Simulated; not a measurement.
Reaction (substitution at a C–Si bond): `F[SiH](Cl)C[SiH3]` + `[SiH3][AsH2]` → `[SiH3]C[AsH][SiH3]` + `F[SiH2]Cl`

Gas-phase electronic energies from the program, PBE0-D4/def2-TZVP geometries. CCSD(T)/CBS is the MP2 limit (def2-TZVPP, def2-QZVPP) plus CCSD(T) − MP2 in def2-TZVPP, frozen cores. This one scheme is used for every species. DFT in def2-TZVPP. For As outer-core shells are correlated without core-valence functions, which leaves a few kJ/mol of doubt a bond. Scalar relativity is left out up to krypton. Each species was taken in one conformer, which may not be the lowest.

`F[SiH](Cl)C[SiH3]`:

```xyz
11

F     1.541    1.720   -0.132
Si    0.466    1.156    0.901
Cl   -0.477    2.768    1.735
C    -0.733    0.079    0.010
Si    0.033   -1.345   -0.951
H     1.199    0.456    1.975
H    -1.324    0.696   -0.675
H    -1.426   -0.331    0.754
H     0.818   -0.826   -2.099
H     0.936   -2.125   -0.063
H    -1.034   -2.247   -1.456
```

`[SiH3][AsH2]`:

```xyz
7

Si   -0.837   -0.022   -0.204
As    1.497    0.313   -0.396
H    -1.258   -0.975   -1.263
H    -1.514    1.281   -0.435
H    -1.248   -0.555    1.120
H     1.797   -1.047    0.219
H     1.563    1.005    0.959
```

`[SiH3]C[AsH][SiH3]`:

Z-matrix (Å, degrees):
```
Si
C 1 1.872
H 1 1.489 2 110.8
H 1 1.487 2 110.0 3 120.4
H 1 1.487 2 109.8 3 -120.1
As 2 1.989 1 111.3 3 -175.9
H 2 1.093 1 109.6 3 -58.5
H 2 1.092 1 110.2 3 60.2
Si 6 2.362 2 96.2 1 -157.2
H 6 1.525 2 96.0 1 -64.4
H 9 1.489 6 111.8 2 45.9
H 9 1.487 6 108.2 2 -73.5
H 9 1.487 6 110.0 2 167.7
```

`F[SiH2]Cl`:

```xyz
5

F    -0.560   -1.491    0.016
Si   -0.059    0.015    0.104
Cl    1.093    0.421   -1.524
H     0.767    0.157    1.319
H    -1.240    0.898    0.085
```

```tsv
level	ΔE (kJ/mol)	difference from CCSD(T)/CBS
PBE-D4	51.8	2.8
PBE0-D4	53.8	4.8
B2PLYP	49.8	0.8
PBE	53.0	4.0
PBE0	54.9	5.9
HF/def2-TZVPP	52.1	3.1
MP2/def2-TZVPP	44.4	-4.6
MP2/def2-QZVPP	45.1	-3.9
SCS-MP2/def2-QZVPP	44.1	-4.9
CCSD/CBS(def2)	50.3	1.3
CCSD(T)/CBS	49.0	0
```

Largest T1 diagnostic among the species: 0.011.

In def2-TZVPP, CCSD(T) changes the Hartree–Fock value by −4.5 kJ/mol (the triples alone add −1.3 kJ/mol) and MP2 changes it by −7.8 kJ/mol.

CCSD(T)/CBS has its own doubt, a few kJ/mol and more with outer-core shells, so smaller differences from it don't rank the levels.

Wall-clock times of runs on species here (5 to 13 atoms): PBE-D4/def2-TZVPP single point (4 runs), 1.1 to 3.9 s each on 2 to 4 threads; PBE0-D4/def2-TZVPP single point (4 runs), 1.2 to 6 s each on 2 to 4 threads; CCSD(T)/def2-QZVPP single point, 14 s on one NVIDIA H100 GPU, with 2 threads; PBE0-D4/def2-TZVP vibrational analysis (2 runs), 21 to 34 s each on 2 to 4 threads; PBE0-D4/def2-TZVP relaxation (4 runs), 5.5 to 89 s each on 2 to 4 threads; CCSD(T)/def2-TZVPP single point (4 runs), 6.5 s to 6.6 min each on 2 to 4 threads. They ran on AMD EPYC 7R13 or Arm Neoverse V1. The hosts and some GPUs were shared, and the program was a development build.
